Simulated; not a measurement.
Values are calculated unless marked as measured or tabulated.
Species: Bk2+. Configuration: [Rn] 5f6 6d1 7p2 (not the ground configuration). Code: a radial shooting solver on a logarithmic mesh with Libxc functionals. Model: Dirac Kohn-Sham, PBE, spin-unpolarised, spherical densities, point nucleus; open shells fill j = l - 1/2 first.

Spin-orbit splittings of the eigenvalues, e(l+1/2) - e(l-1/2), with zeta = 2 splitting/(2l+1) and mean radii in bohr:

| shell | occ. | splitting (eV) | zeta (eV) | <r> j=l-1/2 | <r> j=l+1/2 |
|---|---|---|---|---|---|
| 2p | 6 | 5002 | 3335 | 0.04175 | 0.05271 |
| 3p | 6 | 1169 | 779.2 | 0.1270 | 0.1467 |
| 3d | 10 | 229.3 | 91.71 | 0.1261 | 0.1317 |
| 4p | 6 | 312.9 | 208.6 | 0.2909 | 0.3288 |
| 4d | 10 | 56.34 | 22.54 | 0.3234 | 0.3344 |
| 4f | 14 | 15.33 | 4.381 | 0.3189 | 0.3242 |
| 5p | 6 | 79.00 | 52.67 | 0.6210 | 0.7001 |
| 5d | 10 | 11.87 | 4.749 | 0.7687 | 0.7954 |
| 5f | 6 | 1.748 | 0.4995 | 1.084 | 1.108 |
| 6p | 6 | 14.33 | 9.554 | 1.414 | 1.629 |
| 6d | 1 | 1.249 | 0.4997 | 2.200 | 2.296 |
| 7p | 2 | 2.155 | 1.437 | 3.483 | 3.921 |

Run time: the calculation behind this took 0.22 s of wall time on one thread of Arm Neoverse V2. The host was shared, so the time is rough.
